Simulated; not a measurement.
Consider the cleavage of the Si–B bond: `CB[SiH](O)S` + H–F → `O[SiH](F)S` + `BC`.

Gas-phase electronic energies from the program, PBE0-D4/def2-TZVP geometries. CCSD(T)/CBS is the MP2 limit (def2-TZVPP, def2-QZVPP) plus CCSD(T) − MP2 in def2-TZVPP, frozen cores. This one scheme is used for every species. Functionals use def2-TZVPP. B3LYP here is the variant with VWN-RPA as its local correlation; programs differ in this. Each species was taken in one conformer, which may not be the lowest. Close contacts that the SMILES don't draw, and that count in the energies: S···B 2.13 Å in `CB[SiH](O)S`.

`CB[SiH](O)S`:

Cartesian coordinates in Å:
```
C 0.413 -1.293 1.045
B -0.571 -0.129 0.600
Si 0.047 1.337 -0.525
O 1.552 1.513 -1.154
S -1.081 -0.410 -1.454
H 0.835 -1.044 2.025
H 1.260 -1.464 0.371
H -0.110 -2.247 1.154
H -1.603 0.055 1.184
H -0.701 2.546 -0.937
H 2.221 0.905 -0.836
H -2.261 0.231 -1.474
```

H–F:

Z-matrix (Å, degrees):
```
F
H 1 0.920
```

`O[SiH](F)S`:

Cartesian coordinates in Å:
```
O -1.245 0.308 -1.060
Si 0.109 -0.238 -0.349
F -0.118 -1.632 0.390
S 0.725 1.163 1.123
H -1.957 0.631 -0.505
H 1.082 -0.474 -1.426
H 1.405 0.242 1.827
```

`BC`:

Cartesian coordinates in Å:
```
B -0.623 0.437 0.440
C 0.448 -0.399 -0.302
H -1.690 0.655 -0.060
H -0.384 0.941 1.502
H 0.058 -1.119 -1.024
H 0.995 0.355 -0.895
H 1.196 -0.870 0.339
```

```tsv
level	ΔE (kJ/mol)
PBE-D4	-137.3
ωB97X-V	-184.9
B2PLYP	-191.4
PBE	-146.0
B3LYP	-195.7
SCS-MP2/def2-TZVPP	-188.6
MP2/def2-QZVPP	-174.0
MP2/CBS(def2)	-173.2
```

Question: What does CCSD(T)/CBS give? (Estimate.)

Answer: Computed: -177.1 kJ/mol. The listed levels differ from it by 39.8, -7.8, -14.3, 31.1, -18.6, -11.5, 3.1, 3.9 kJ/mol.

Largest T1 diagnostic among the species: 0.012.

From PBE to PBE0 (25 % exact exchange), in def2-TZVPP and without D4, ΔE moves by −15.0 kJ/mol. The D4 term adds +13.9 kJ/mol with B3LYP and +7.7 kJ/mol with PBE0; it sums over pairs of atoms, weighted by their polarisabilities, and B3LYP, whose exchange is more repulsive, gets the larger term.

CCSD(T)/CBS has its own doubt, a few kJ/mol and more with outer-core shells, so smaller differences from it don't rank the levels.

Wall-clock times of runs on species here (2 to 12 atoms): PBE-D4/def2-TZVPP single point (4 runs), 0.2 to 3 s each on 2 to 4 threads; PBE0-D4/def2-TZVPP single point (4 runs), 0.15 to 4 s each on 2 to 4 threads; wB97X-V/def2-TZVPP single point (4 runs), 0.4 to 10 s each on 2 to 4 threads; PBE0-D4/def2-TZVP relaxation (4 runs), 0.76 to 43 s each on 2 to 4 threads; CCSD(T)/def2-TZVPP single point (4 runs), 0.25 s to 3.4 min each on 2 to 4 threads; PBE0-D4/def2-TZVP vibrational analysis (3 runs), 1.2 to 82 s each on 2 threads. They ran on Arm Neoverse V1 or Arm Neoverse V2 (where recorded). Some hosts were shared with other jobs. The program was a development build.
